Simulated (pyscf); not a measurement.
## Cl–HfH(Cl)–Cl, singlet

Gas-phase minimum from PySCF at ωB97X-D3(BJ)/def2-SVP, one conformer. 

```
Hf
H 1 1.8195
Cl 1 2.3235 2 105.16
Cl 1 2.3236 2 105.08 3 119.90
Cl 1 2.3236 2 104.95 4 120.11
```

Properties at ωB97X-D3(BJ)/def2-SVP:

```yaml
harmonic_wavenumbers_unscaled: 86, 91, 91, 393, 395, 395, 538, 539, 1851 cm⁻¹
zero_point_energy: 6.3 kcal/mol
rotational_symmetry_number: 3
Entropy of this conformer at 298 K and 1 atm, rigid rotor and harmonic oscillator, modes under 100 cm⁻¹ raised to 100: 352.6 J/(mol K)
dipole_moment: 0.11 D
```

Single-point totals, which compare only within one level (frozen core for MP2 and CC):

```tsv
level	total energy (hartree)
ωB97X-D3(BJ)/def2-TZVP	-1429.55746
PBE/def2-TZVP	-1428.94738
r²SCAN/def2-TZVP	-1429.43003
B3LYP-D3(BJ)/def2-TZVP	-1429.56897
PBE0-D3(BJ)/def2-TZVP	-1429.03128
M06-2X/def2-TZVP	-1429.35582
ωB97M-D3(BJ)/def2-TZVP	-1429.60877
HF/def2-TZVPP	-1426.85300
MP2/def2-TZVPP	-1427.73139
CCSD/def2-TZVPP	-1427.77667
CCSD(T)/def2-TZVPP	-1427.81780
```

The CCSD(T) − MP2 part came from the unnamed code, without density fitting, on the same reference. The frozen core leaves the outer d or s,p core shells of the metals and heavy elements correlated in the MP2 and CC values, and def2-TZVPP describes them poorly, so these totals are far from the basis limit. Elements past Kr carry the def2 core potentials, without spin-orbit coupling.
